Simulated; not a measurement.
Species: Ir I. Configuration: [Xe] 4f14 5d7 6s1.75 6d0.25 (fractional occupations, a model configuration).

All-electron calculation, scalar-relativistic Kohn-Sham, LDA (Slater exchange, Perdew-Zunger correlation), spin-polarised, spherical densities, finite nucleus; open shells are filled with parallel spins first (spin-orbit coupling, left out, can overturn this in heavy ions); Fermi nuclear charge, rms radius 5.4032 fm. Program: a radial shooting solver on a logarithmic mesh with Libxc functionals.

Energy parts (eV):
part                       energy
total                  -484745.01
kinetic                 538539.05
electron-nucleus      -1202747.16
Hartree                 188605.75
exchange-correlation     -9142.66

Orbitals (lengths in bohr, moments of r in powers of bohr):
orbital  occ.  eigenvalue (eV)       <r^4>
1s up       1        -76039.74   4.822e-07
1s down     1        -76039.73   4.822e-07
2s up       1        -13305.64  0.00007140
2s down     1        -13305.46  0.00007140
2p up       3        -11568.04  0.00005706
2p down     3        -11567.89  0.00005706
3s up       1        -3112.927    0.002600
3s down     1        -3112.838    0.002600
3p up       3        -2604.600    0.002828
3p down     3        -2604.506    0.002828
3d up       5        -2042.950    0.002175
3d down     5        -2042.816    0.002175
4s up       1        -664.6501     0.05943
4s down     1        -664.4662     0.05941
4p up       3        -497.7886     0.07935
4p down     3        -497.6033     0.07928
4d up       5        -292.5240      0.1124
4d down     5        -292.3036      0.1121
4f up       7         -64.2457      0.2675
4f down     7         -63.9141      0.2622
5s up       1        -100.3892       1.688
5s down     1         -99.1347       1.669
5p up       3         -57.2119       3.248
5p down     3         -55.6919       3.220
5d up       5          -9.6765       23.06
5d down     2          -8.0506       26.88
6s up       1          -8.4206       124.9
6s down  0.75          -7.4738       146.8
6p up       0          -2.6312       657.9
6p down     0          -2.2101       880.4
6d up    0.25          -0.2878      436300
6d down     0          -0.2478      498600
7s up       0          -0.6838       65340
7s down     0          -0.6229       73370

The highest occupied level is 6d up at -0.288 eV. The configuration is held as typed, so some empty levels lie below it. The spin density at the nucleus is 28.25 e/bohr^3 (1s -0.14, 2s -1.06, 3s -0.07, 4s 0.72, 5s -11.42, 6s 40.22). Summed over all electrons, <r^2> = 202.8 bohr^2, which gives a Langevin (diamagnetic) susceptibility term of -161 x 10^-6 cm^3/mol.

Cost: the calculation behind this needed 0.3 s of wall time on one thread (processor not recorded).
